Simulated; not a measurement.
Cost and result up the ladder for B2C4 (6 atoms). Total charge 0; singlet. Geometry: r2SCAN-D4/def2-SVP.

```tsv
atom	x (Å)	y (Å)	z (Å)
B1	-0.894	0.256	0.800
B2	-0.901	0.264	-0.789
C3	0.588	0.119	1.165
C4	0.624	0.683	-0.182
C5	0.420	-0.411	-1.171
C6	0.164	-0.911	0.177
```

The program on 4 threads of Arm Neoverse V2 on a shared host. Times are rough, and most runs start from the orbitals of an earlier one. No level here is sound enough to serve as a yardstick. Binding counts from free atoms at the same level (B doublet, C triplet; other spins of the atoms weren't run), without zero-point energy or a counterpoise term.

Correlated methods freeze 6 core orbitals. Another isomer (singlet) lies 1.93 eV lower at PBE0-D4/def2-TZVP; other spin states weren't run for this one.

Run but left out: BHLYP-D4/def2-TZVP (restricted singlet, unstable in another Hartree–Fock run and untested here).

Correlated methods converge slowly with the basis.

```json
{"level": "revPBE-D4/def2-TZVP", "functions": "186", "wall time": "1.2 s", "binding energy per atom (eV)": "4.88", "remarks": "restricted SCF unstable in HF"}
{"level": "PBE-D4/def2-TZVP (with forces)", "functions": "186", "wall time": "1.4 s", "binding energy per atom (eV)": "5.09", "remarks": "restricted SCF unstable in HF"}
{"level": "PBE0-D4/def2-TZVP", "functions": "186", "wall time": "1.4 s", "binding energy per atom (eV)": "4.80", "remarks": "restricted SCF unstable in HF"}
{"level": "r2SCAN-D4/def2-TZVP", "functions": "186", "wall time": "2.7 s", "binding energy per atom (eV)": "4.77", "remarks": "restricted SCF unstable in HF"}
{"level": "CCSD(T)/def2-TZVPP", "functions": "186", "wall time": "29 s", "binding energy per atom (eV)": "4.42", "remarks": "large T1 (0.031), restricted SCF unstable"}
```
